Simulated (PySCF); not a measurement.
# Orbital levels and atomic charges

System: C20H12BN (BN-doped PAH), SMILES B1C=c2ccc3cccc4c5cccc6c5c(c2c34)N1C=C6.

Cartesian coordinates (Å):
```
  1 B    -0.5595    3.4371    0.0826
  2 C     0.9258    3.3284    0.1071
  3 C     1.5322    2.0866    0.0860
  4 C     2.9580    1.9616    0.1114
  5 C     3.5601    0.7576    0.0918
  6 C     2.7962   -0.4481    0.0436
  7 C     3.4339   -1.6858    0.0228
  8 C     2.6967   -2.8513   -0.0239
  9 C     1.3168   -2.7958   -0.0498
 10 C     0.6321   -1.5782   -0.0301
 11 C    -0.8113   -1.5006   -0.0566
 12 C    -1.6251   -2.6361   -0.1034
 13 C    -3.0027   -2.5455   -0.1293
 14 C    -3.6203   -1.3106   -0.1080
 15 C    -2.8512   -0.1537   -0.0607
 16 C    -1.4364   -0.2296   -0.0346
 17 C    -0.6646    0.9709    0.0133
 18 C     0.7385    0.8961    0.0388
 19 C     1.3801   -0.3774    0.0173
 20 N    -1.2913    2.1953    0.0344
 21 C    -2.6625    2.2394    0.0083
 22 C    -3.4428    1.1462   -0.0368
 23 H    -1.1703    4.4370    0.0997
 24 H     1.5844    4.1874    0.1425
 25 H     3.5368    2.8738    0.1476
 26 H     4.6372    0.6711    0.1120
 27 H     4.5136   -1.7199    0.0431
 28 H     3.1966   -3.8090   -0.0399
 29 H     0.7731   -3.7257   -0.0860
 30 H    -1.1813   -3.6179   -0.1207
 31 H    -3.5975   -3.4462   -0.1660
 32 H    -4.6966   -1.2284   -0.1279
 33 H    -3.0814    3.2338    0.0269
 34 H    -4.5173    1.2374   -0.0555
```

Method: CAM-B3LYP/def2-SVP, gas phase, PySCF, fitting set def2-universal-JFIT up to Ne and JKFIT beyond, grid level 1.

(1) Give the orbital energies near the gap.

(2) Give the partial charges of the non-hydrogen atoms.

## Answers

(1) 
```csv
orbital,eV
HOMO-4,-9.07
HOMO-3,-8.90
HOMO-2,-8.56
HOMO-1,-7.01
HOMO,-6.54
LUMO,-1.03
LUMO+1,-0.10
LUMO+2,0.49
LUMO+3,0.83
```

(2) 
```
atom  Mulliken    IAO  Hirshfeld
  B1     -0.11   0.03       0.07
  C2      0.01  -0.30      -0.15
  C3      0.02   0.05       0.02
  C4     -0.01  -0.14      -0.05
  C5      0.00  -0.13      -0.04
  C6      0.05   0.00       0.00
  C7     -0.04  -0.13      -0.04
  C8      0.04  -0.14      -0.05
  C9     -0.06  -0.13      -0.04
 C10      0.07  -0.01       0.00
 C11      0.08   0.01       0.01
 C12     -0.08  -0.15      -0.05
 C13      0.06  -0.13      -0.04
 C14     -0.05  -0.16      -0.05
 C15      0.09   0.02       0.00
 C16      0.05  -0.02       0.00
 C17      0.01   0.12       0.07
 C18      0.07  -0.05      -0.02
 C19      0.07   0.01       0.00
 N20     -0.01  -0.11      -0.03
 C21      0.09  -0.02       0.02
 C22     -0.03  -0.18      -0.06
```

Cost: the PySCF run behind this (34 atoms in its input) needed 3.2 min of wall time on one thread of Arm Neoverse V1, with a peak memory of 0.73 GiB. The host was shared with other jobs, which can slow a run.
